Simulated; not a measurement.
A set of 12 reactions (ligand exchange), with CCSD(T)/CBS values in kJ/mol:

```tsv
reaction	ΔE
`F[SiH](F)S[SiH3]` + H₂S → `F[SiH](F)S` + `[SiH3]S`	8.6
`F[SiH](Br)N[SiH3]` + `[NH2][Sc]([OH])[OH]` → `[NH2][Sc]([OH])[O][SiH3]` + `N[SiH](F)Br`	-59.8
`O=C=N[Si](F)(Cl)Cl` + `N[SiH2]F` → `F[SiH2]N[Si](F)(Cl)Cl` + `N=C=O`	22.8
`[SiH3][O][Ge][Cl]` + `[OH][Ga]([OH])[OH]` → `[OH][Ga]([OH])[O][SiH3]` + `[OH][Ge][Cl]`	-2.4
`O[SiH2]CBS` + `N[SiH3]` → `O[SiH2]N[SiH3]` + `CBS`	-64.3
`N=[C](S)[SnH3]` + `N[SiH](O)F` → `N[SiH](F)[O][SnH3]` + `N=CS`	-61.9
`N[SiH2]P` + `O[SiH2][SiH3]` → `N[SiH2]O[SiH2][SiH3]` + PH₃	-115.6
`[SiH3][O][SbH2]` + `C=C[SiH2]N` → `C=C[SiH2]N[SiH3]` + `[OH][SbH2]`	41.2
`[OH][GaH][Si](F)(F)F` + `C=CS` → `C=CS[Si](F)(F)F` + `[OH][GaH2]`	-48.2
`BOC(B)O` + `[F][Al]([F])[SH]` → `B[S][Al]([F])[F]` + `BOCO`	-125.9
`C=C(C)[SiH3]` + `NB(N)O` → `NB(N)O[SiH3]` + `C=CC`	-98.1
`O[SiH](O)N[SiH](O)Cl` + CH₃SH → `CS[SiH](O)O` + `N[SiH](O)Cl`	19.3
```

Program: an electronic-structure code. Geometries: PBE0-D4/def2-TZVP. ΔE: electronic, gas phase. CCSD(T)/CBS adds triple-zeta CCSD(T) − MP2 to the extrapolated MP2 energy (def2 sets, frozen cores). This one scheme is used for every species. Functionals use def2-TZVPP. B3LYP here is the variant with VWN-RPA as its local correlation; programs differ in this. Elements past krypton have def2 core potentials. For Br, Ga, Ge, Sb, Sc, Sn outer-core shells are correlated without core-valence functions, which leaves a few kJ/mol of doubt a bond. Scalar relativity is left out up to krypton. One conformer a species, not always the lowest. Close contacts that the SMILES don't draw, and that count in the energies: B···O 1.72 Å in `BOC(B)O`; H···Al 1.92 Å in `B[S][Al]([F])[F]`.

Question: Give the mean, mean absolute and largest difference (level minus CCSD(T)/CBS, kJ/mol) for: B3LYP-D4, ωB97M-V, PBE, r2SCAN, PBE0, B3LYP, HF/def2-TZVPP, MP2/def2-TZVPP, CCSD(T)/def2-TZVPP, HF/def2-QZVPP, MP2/def2-QZVPP, SCS-MP2/def2-QZVPP, MP2/CBS(def2), CCSD/CBS(def2). (Best estimate.)

Answer: the program gave:
```csv
level,mean,mean absolute,largest
B3LYP-D4,1.1,2.8,10.7
ωB97M-V,0.5,2.0,8.3
PBE,4.7,8.7,23.9
r2SCAN,0.2,2.1,5.6
PBE0,2.5,5.4,16.8
B3LYP,0.9,5.1,14.3
HF/def2-TZVPP,-5.7,11.1,-21.1
MP2/def2-TZVPP,-0.1,1.8,-7.0
CCSD(T)/def2-TZVPP,0.2,1.2,4.6
HF/def2-QZVPP,-6.1,11.8,-22.5
MP2/def2-QZVPP,-0.3,1.7,-7.1
SCS-MP2/def2-QZVPP,-1.5,2.8,-6.2
MP2/CBS(def2),-0.2,1.9,-7.2
CCSD/CBS(def2),-0.6,1.7,-3.3
```

The largest T1 diagnostic in the set is 0.018, for `N=C=O` (customary mark 0.02).

CCSD(T)/CBS is a level of theory with its own doubt, and the functionals carry their triple-zeta basis error, so these figures describe this set and don't rank the functionals.

Wall times of runs on species here (3 to 14 atoms): PBE0-D4/def2-TZVPP single point (48 runs), 0.25 to 13 s each on 2 to 4 threads, plus one NVIDIA H100 GPU for 4 of the runs; wB97M-V/def2-TZVPP single point (48 runs), 0.7 to 37 s each on 2 to 4 threads, plus one NVIDIA H100 GPU for 4 of the runs; MP2/def2-QZVPP single point (36 runs), 4.1 to 59 s each on 2 to 4 threads, plus one NVIDIA H100 GPU for 7 of the runs; PBE0-D4/def2-TZVP vibrational analysis (36 runs), 2.9 s to 5.5 min each on 2 to 4 threads, plus one NVIDIA H100 GPU for 2 of the runs. They ran on various AMD EPYC, Arm Neoverse and Intel Xeon processors (where recorded). Some hosts and some GPUs were shared, so the times are rough. The program was a development build.
